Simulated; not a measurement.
## One elementary step

Start structure (C$_{3}$H$_{16}$AlNSi$_{2}$, singlet), relaxed at PBE0-D4/def2-TZVP:

Al1  (-0.047, -0.946, 0.253)
C2  (1.694, -1.484, 1.031)
C3  (-0.504, -1.688, -1.524)
C4  (-1.586, -0.825, 1.492)
H5  (1.456, 1.019, 0.227)
N6  (0.503, 1.084, -0.131)
Si7  (0.560, 1.434, -1.877)
Si8  (-0.421, 2.221, 0.885)
H9  (2.529, -1.379, 0.327)
H10  (1.953, -0.919, 1.935)
H11  (1.680, -2.538, 1.328)
H12  (0.317, -1.728, -2.246)
H13  (-1.355, -1.203, -2.013)
H14  (-0.810, -2.729, -1.355)
H15  (-2.463, -0.317, 1.078)
H16  (-1.905, -1.857, 1.691)
H17  (-1.373, -0.381, 2.469)
H18  (1.494, 0.486, -2.518)
H19  (-0.819, 1.330, -2.395)
H20  (1.056, 2.823, -2.067)
H21  (0.096, 3.595, 0.649)
H22  (-1.833, 2.147, 0.459)
H23  (-0.223, 1.857, 2.303)
(Å)

The step: C₃H₉Al ([CH3][Al]([CH3])[CH3]) + Si₂NH₇ ([SiH3][NH][SiH3]) → C₂H₁₂AlNSi₂ ([CH3][Al]([CH3])[N]([SiH3])[SiH3]) + CH₄; bonds formed: C2–H5; dative contacts that become bonds: Al1–N6; bonds broken: Al1–C2, H5–N6. Basis: def2-TZVPP and def2-QZVPP; cores frozen in the correlated methods. Extrapolation: Hartree–Fock as exp(−7.88 √X), correlation as X^−2.97. Energies below are by CCSD(T) at an estimated basis limit (MP2 extrapolated from triple and quadruple zeta, plus CCSD(T) − MP2 in triple zeta).

(1) What are the electronic barrier and the energy of the step, from the start structure to the end structure? (To be estimated.)

T1 diagnostic: at most 0.011. The start structure is not quite a true minimum (one mode of 35i cm⁻¹).

Results:

(1) The calculation gives: Barrier 21.40 kcal/mol; step energy -14.00 kcal/mol (downhill); reverse barrier, their difference, 35.41 kcal/mol. Barrier and step energy count from the start structure, the reverse barrier from the end structure.

The saddle point: One imaginary mode of 1348i cm⁻¹.
```
  pair  start (Å)  saddle (Å)  end (Å)
Al1–N6       2.14        1.99     1.82
 C2–H5       2.64        1.47     1.09
Al1–C2       1.98        2.14     3.08
 H5–N6       1.02        1.29     2.79
```

Zero-point energy (harmonic, PBE0-D4): ZPE is 110.03 kcal/mol at the start and 107.35 kcal/mol at the saddle, so the barrier goes from 21.40 to 18.74 kcal/mol.

The step is the kind of exchange with an N–H group that builds nitride films in atomic layer and chemical vapour deposition. Here a small cluster stands in for the surface site.

Labels in which every atom is bracketed show which atoms are joined, not bond orders.

For scale, one of the runs: CCSD(T)/def2-TZVPP, 474 basis functions, launched by `dft run in.yaml --threads 4 --pin off --events-out ev --progress --plain --max-ram 63488MiB --backend cuda --devices 0, --max-vram 37GiB`. Hardware: 4 CPU threads of an AMD EPYC 7R13 and a share of one NVIDIA H100, shared host. Wall time 28 s; peak host memory 1.3 GiB.
